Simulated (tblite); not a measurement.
Compound: C₃H₁₁ClSi₃.
Geometry (GFN2-xTB, Å), atoms numbered from 1 in this order:
```xyz
18
C3H11ClSi3 angstrom
Cl     1.6757    1.4507   -2.0332
C      2.5161    0.9531   -0.5386
Si     1.2518    0.0993    0.6329
Si    -0.6846    1.3723    0.8984
C     -1.8611    0.2599   -0.1286
C     -1.5945   -1.2378    0.0587
Si     0.2100   -1.7421   -0.3496
H      3.3279    0.2967   -0.8424
H      2.9482    1.8543   -0.1105
H      2.0785   -0.1649    1.8293
H     -1.1726    1.4211    2.2849
H     -0.7552    2.7447    0.3863
H     -1.7470    0.5050   -1.1873
H     -2.9020    0.4764    0.1208
H     -1.8107   -1.5089    1.0961
H     -2.2970   -1.8069   -0.5538
H      0.3571   -1.8954   -1.8026
H      0.4508   -3.0713    0.2274
```

Computed with GFN2-xTB (tblite): harmonic, unscaled wavenumbers at the GFN2-xTB geometry, gas phase. The method is semi-empirical: single wavenumbers can be off by several per cent or more. Modes of hydrogen on silicon can be 10 to 20 % off. One conformer, not necessarily the lowest.

Harmonic wavenumbers (cm⁻¹): 41.1, 44.6, 91.7, 130.3, 187.4, 212.7, 231.7, 331.5, 365.6, 400.5, 417.7, 437.1, 495.5, 529.0, 547.3, 588.4, 610.6, 621.2, 672.3, 695.7, 708.8, 712.8, 750.1, 774.3, 797.9, 805.2, 832.6, 1056.0, 1073.8, 1091.8, 1138.3, 1184.0, 1287.5, 1291.1, 1441.5, 1488.4, 1498.6, 2101.1, 2181.8, 2193.4, 2207.9, 2218.8, 2941.2, 2953.1, 2965.8, 2974.9, 2990.3, 2992.9.

A = 1505, B = 895.5, C = 773.3 MHz; mass 165.986 u (most abundant isotopes); point group C1, symmetry number 1.

Question: What is the zero-point energy?

Answer: ½Σν̃ = 27153 cm⁻¹ = 324.82 kJ/mol.

Question: Entropy at 200 K, 1 bar (ideal gas, RRHO, classical rotation)?

Answer: Translation 164.31, rotation 121.01, vibration 91.60: S = 376.9 J/(mol K).

Question: And Cp and H(200 K) − H(0)?

Answer: Cp = 134.75 J/(mol K), of which vibrations give 101.49 (their classical limit is 48 R = 399.1); H(200 K) − H(0) = 16.47 kJ/mol without the zero-point energy, 9.82 from vibrations.

Question: Which modes carry the vibrational entropy at 200 K?

Answer: 41.1 cm⁻¹: 18.48; 44.6 cm⁻¹: 17.80; 91.7 cm⁻¹: 11.92; 130.3 cm⁻¹: 9.15; 187.4 cm⁻¹: 6.43; 212.7 cm⁻¹: 5.54 J/(mol K); the other 42 give 22.27 together.

Question: What must be added to the electronic energy to get the Gibbs energy at 200 K and 1 bar?

Answer: ZPE + [H(200 K) − H(0)] − T·S = 324.82 + 16.47 − 75.38 = 265.91 kJ/mol.

Question: How do the functions run with temperature in this model?

Answer: 
| T (K) | S (J/(mol K)) | Cp (J/(mol K)) | H − H(0) (kJ/mol) | G − H(0) (kJ/mol) | ln q(vib) |
| --- | --- | --- | --- | --- | --- |
| 150 | 342.3 | 107.3 | 10.42 | -40.93 | 3.65 |
| 250 | 409.9 | 161.0 | 23.87 | -78.59 | 6.60 |
| 298.15 | 440.2 | 184.0 | 32.19 | -99.06 | 8.05 |
| 400 | 500.2 | 224.2 | 53.07 | -147.00 | 11.11 |
| 600 | 602.3 | 279.4 | 103.84 | -257.57 | 16.92 |
| 900 | 726.3 | 330.9 | 196.04 | -457.59 | 24.82 |

q(vib) and H(0) count from the zero-point level.

Question: Blend soft modes into free rotors: weight 1/[1 + (100 cm⁻¹/ν̃)⁴] for the oscillator and the rest for a rotor with moment μB/(μ + B), μ = h/(8π²ν), B = 10⁻⁴⁴ kg m². What vibrational entropy results?

Answer: 82.79 J/(mol K) in place of 91.60, which changes −T·S at 200 K by +1.76 kJ/mol.

Hindered rotation and anharmonicity are outside this model. Other conformers, if any are populated, would add a mixing term that is left out. The structure is chiral; the term R ln 2 for an equal mix with its mirror image is left out.

Timing: the GFN2-xTB harmonic vibrations run behind this (18 atoms in its input) needed 1.6 s of wall time on one thread of Arm Neoverse N1. The host was shared, so the time is rough.
